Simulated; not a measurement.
`O[SiH2][AlH][Cl]` + CH₃OH → `C[O][AlH][Cl]` + `O[SiH3]` at 400 K and 1 bar (cleavage of the Al–Si bond).

Gas-phase electronic energies from the program, PBE0-D4/def2-TZVP geometries. CCSD(T)/CBS is the MP2 limit (def2-TZVPP, def2-QZVPP) plus CCSD(T) − MP2 in def2-TZVPP, frozen cores. This one scheme is used for every species. One conformer a species, not always the lowest.

| species | CCSD(T)/CBS energy (Eh) | H − E (kJ/mol) | S (J/(mol·K)) |
| --- | --- | --- | --- |
| `O[SiH2][AlH][Cl]` | -1068.55078 | 136.7 | 400.1 |
| CH₃OH | -115.61712 | 151.2 | 252.6 |
| `C[O][AlH][Cl]` | -817.53357 | 161.3 | 360.6 |
| `O[SiH3]` | -366.69042 | 120.0 | 276.4 |

H − E and S are ideal-gas, rigid-rotor, harmonic terms from PBE0-D4/def2-TZVP, for one conformer and one mirror image of each species. 1 Eh = 2625.50 kJ/mol, R = 8.31446 J/(mol·K).

Problem. By hand: ΔE, ΔH, ΔS and ΔG.

Solution. ΔE = (-817.53357) + (-366.69042) − (-1068.55078) − (-115.61712) = -0.05609 Eh = -147.3 kJ/mol. Δ(H − E) = 161.3 + 120.0 − 136.7 − 151.2 = -6.6, so ΔH = -153.9 kJ/mol. ΔS = 360.6 + 276.4 − 400.1 − 252.6 = -15.7 J/(mol·K). ΔG = -153.9 − 400 × (-15.7)/1000 = -147.6 kJ/mol.

Problem. By hand: the equilibrium constant, and the temperature at which ΔG would vanish if ΔH and ΔS stayed fixed.

Solution. log₁₀ K = −ΔG/(RT ln 10) = 19.3. ΔG = 0 at ΔH/ΔS = 9803 K, far beyond where these terms or the molecules hold.

ΔH outweighs TΔS. A doubt of 5 kJ/mol in ΔE shifts log₁₀ K by 0.7 here. Other conformers and mirror images would add mixing entropy, several J/(mol·K) or more a flexible species. Modes under 60 cm⁻¹, often nearly free rotors, make the harmonic entropy too high. These are equilibria of isolated gas molecules and say nothing of rates. Largest T1 diagnostic: 0.011 (customary marks: 0.02 for closed shells, 0.045 for open ones).

Wall-clock times of runs on species here (6 to 8 atoms): PBE0-D4/def2-TZVPP single point (4 runs), 1 to 4 s each; PBE0-D4/def2-TZVP relaxation (4 runs), 6 to 84 s each; MP2/def2-QZVPP single point (3 runs), 4.3 to 21 s each; CCSD(T)/def2-TZVPP single point (4 runs), 5.5 to 75 s each; PBE0-D4/def2-TZVP vibrational analysis (4 runs), 22 s to 2.4 min each; CCSD(T)/def2-QZVPP single point, 87 s. They ran on 2 threads of Arm Neoverse V1 (where recorded). Some hosts were shared, so the times are rough. The program was a development build.
